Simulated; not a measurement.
Reaction (substitution at a C–Si bond): `F[SiH](F)C#C[SiH3]` + `[NH2][AlH2]` → `[AlH2][NH]C#C[SiH3]` + `F[SiH2]F`

Calculated with an electronic-structure code (gas phase, PBE0-D4/def2-TZVP geometries, no zero-point term in ΔE). CCSD(T)/CBS is the MP2 limit (def2-TZVPP, def2-QZVPP) plus CCSD(T) − MP2 in def2-TZVPP, frozen cores. This one scheme is used for every species. DFT in def2-TZVPP. B3LYP here is the variant with VWN-RPA as its local correlation; programs differ in this. HSE06 is defined as in plane-wave codes.

```csv
level,ΔE (kJ/mol),difference from CCSD(T)/CBS
LDA (SPW92),55.2,-29.5
PBE-D4,64.7,-20.0
revPBE-D4,65.4,-19.3
BLYP-D4,70.4,-14.3
B97M-V,75.2,-9.5
PBE0-D4,65.9,-18.8
B3LYP-D4,70.7,-14.0
r2SCANh-D4,71.9,-12.8
r2SCAN0-D4,71.0,-13.7
BHLYP-D4,72.5,-12.2
CAM-B3LYP-D4,71.6,-13.1
ωB97X-V,72.3,-12.4
ωB97M-V,77.5,-7.2
B2PLYP,76.4,-8.3
PBE-QIDH,72.4,-12.3
PBE,64.6,-20.1
revPBE,66.8,-17.9
r2SCAN,72.5,-12.2
PBE0,65.8,-18.9
B3LYP,70.5,-14.2
r2SCANh,71.9,-12.8
r2SCAN0,71.0,-13.7
HSE06,65.6,-19.1
BHLYP,71.9,-12.8
CAM-B3LYP,71.5,-13.2
LC-ωPBE,68.7,-16.0
HF/def2-SVP,57.0,-27.7
MP2/def2-SVP,63.6,-21.1
CCSD/def2-SVP,62.6,-22.1
CCSD(T)/def2-SVP,62.5,-22.2
HF/def2-TZVPP,73.7,-11.0
MP2/def2-TZVPP,81.8,-2.9
SCS-MP2/def2-TZVPP,82.1,-2.6
CCSD/def2-TZVPP,81.5,-3.2
HF/def2-QZVPP,74.1,-10.6
MP2/def2-QZVPP,83.6,-1.1
SCS-MP2/def2-QZVPP,84.2,-0.5
HF/CBS(def2),74.2,-10.5
MP2/CBS(def2),84.7,0.0
CCSD/CBS(def2),84.4,-0.3
CCSD(T)/CBS,84.7,0
```

Largest T1 diagnostic among the species: 0.014.

Leaving LDA and LC-ωPBE aside and taking each functional with its dispersion term where it has one, the values spread over 12.8 kJ/mol, from PBE-D4 to ωB97M-V. LDA lies −9.5 kJ/mol from PBE without D4. At CCSD(T), def2-SVP lies −22.2 kJ/mol from the extrapolated value and def2-TZVPP −2.9 kJ/mol. In def2-TZVPP, CCSD(T) changes the Hartree–Fock value by +8.1 kJ/mol (the triples alone add +0.3 kJ/mol) and MP2 changes it by +8.1 kJ/mol.

CCSD(T)/CBS has its own doubt, a few kJ/mol and more with outer-core shells, so smaller differences from it don't rank the levels.

Wall times of runs on species here (5 to 11 atoms): BLYP-D4/def2-TZVPP single point (4 runs), 0.45 to 2 s each; LC-wPBE/def2-TZVPP single point (4 runs), 0.55 to 2.8 s each; BHLYP-D4/def2-TZVPP single point (4 runs), 0.6 to 3.2 s each; wB97X-V/def2-TZVPP single point (4 runs), 1.4 to 8 s each; PBE0-D4/def2-TZVP relaxation (4 runs), 2.6 to 73 s each; PBE0-D4/def2-TZVP vibrational analysis (4 runs), 4.1 s to 2.5 min each. They ran on 2 to 4 threads of Arm Neoverse V1 or Arm Neoverse V2 (where recorded). Some hosts were shared, so the times are rough. The program was a development build.
